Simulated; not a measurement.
Consider the isomerisation: `O[SiH](F)[SiH2]F` → `F[SiH](F)O[SiH3]`.

Isolated molecules relaxed with PBE0-D4/def2-TZVP; ΔE leaves out vibrations. CCSD(T)/CBS is the MP2 limit (def2-TZVPP, def2-QZVPP) plus CCSD(T) − MP2 in def2-TZVPP, frozen cores. DFT in def2-TZVPP. B3LYP here is the variant with VWN-RPA as its local correlation; programs differ in this. HSE06 is defined as in plane-wave codes. One conformer a species, not always the lowest.

```csv
level,ΔE (kJ/mol),difference from CCSD(T)/CBS
LDA (SPW92),-138.1,25.2
PBE-D4,-130.6,32.7
revPBE-D4,-131.0,32.3
BLYP-D4,-148.0,15.3
r2SCAN-D4,-156.2,7.1
B97M-V,-158.6,4.7
PBE0-D4,-144.0,19.3
B3LYP-D4,-157.7,5.6
r2SCAN0-D4,-162.7,0.6
HSE06-D4,-143.8,19.5
BHLYP-D4,-172.8,-9.5
CAM-B3LYP-D4,-165.2,-1.9
ωB97X-V,-155.6,7.7
B2PLYP,-164.7,-1.4
PBE-QIDH,-160.8,2.5
revPBE,-128.1,35.2
BLYP,-147.4,15.9
r2SCAN,-156.1,7.2
PBE0,-143.8,19.5
r2SCANh,-158.8,4.5
r2SCAN0,-162.6,0.7
HSE06,-143.8,19.5
BHLYP,-173.1,-9.8
CAM-B3LYP,-165.1,-1.8
LC-ωPBE,-150.5,12.8
RPA@PBE/def2-TZVPP,-163.5,-0.2
HF/def2-SVP,-180.9,-17.6
MP2/def2-SVP,-169.7,-6.4
CCSD/def2-SVP,-165.9,-2.6
CCSD(T)/def2-SVP,-163.1,0.2
HF/def2-TZVPP,-190.1,-26.8
MP2/def2-TZVPP,-172.1,-8.8
SCS-MP2/def2-TZVPP,-174.1,-10.8
CCSD/def2-TZVPP,-169.5,-6.2
CCSD(T)/def2-TZVPP,-165.7,-2.4
HF/def2-QZVPP,-193.1,-29.8
SCS-MP2/def2-QZVPP,-173.7,-10.4
HF/CBS(def2),-193.5,-30.2
MP2/CBS(def2),-169.6,-6.3
CCSD/CBS(def2),-167.1,-3.8
CCSD(T)/CBS,-163.3,0
```

(1) What do rigid-rotor, harmonic-oscillator terms from PBE0-D4/def2-TZVP frequencies (298.15 K, 1 bar) make of the CCSD(T)/CBS value? (An estimate is asked.)

Largest T1 diagnostic among the species: 0.012.

Answers

(1) The program gave: ΔZPE = -3.1 kJ/mol, ΔH = -166.8 kJ/mol, ΔS = 13 J/(mol·K), ΔG = -170.7 kJ/mol. Modes under 50 cm⁻¹ make the entropy rough.

From r2SCAN to r2SCAN0 (25 % exact exchange), in def2-TZVPP and without D4, ΔE moves by −6.5 kJ/mol. Leaving LDA and LC-ωPBE aside and taking each functional with its dispersion term where it has one, the values spread over 42.2 kJ/mol, from BHLYP-D4 to PBE-D4. LDA lies −7.7 kJ/mol from PBE without D4.

Wall-clock times of runs on species here (9 atoms): BLYP-D4/def2-TZVPP single point (2 runs), 1.6 to 2.2 s each; LC-wPBE/def2-TZVPP single point, 2.5 s; PBE-D4/def2-TZVPP single point (2 runs), 1.7 to 4 s each; r2SCAN0-D4/def2-TZVPP single point (2 runs), 3.4 to 4.8 s each; MP2/def2-QZVPP single point (2 runs), 12 to 21 s each; PBE0-D4/def2-TZVP vibrational analysis (2 runs), 76 s to 2.1 min each. They ran on 4 threads of Arm Neoverse V2 or Intel Xeon Platinum 8375C. The hosts were shared, and the program was a development build.
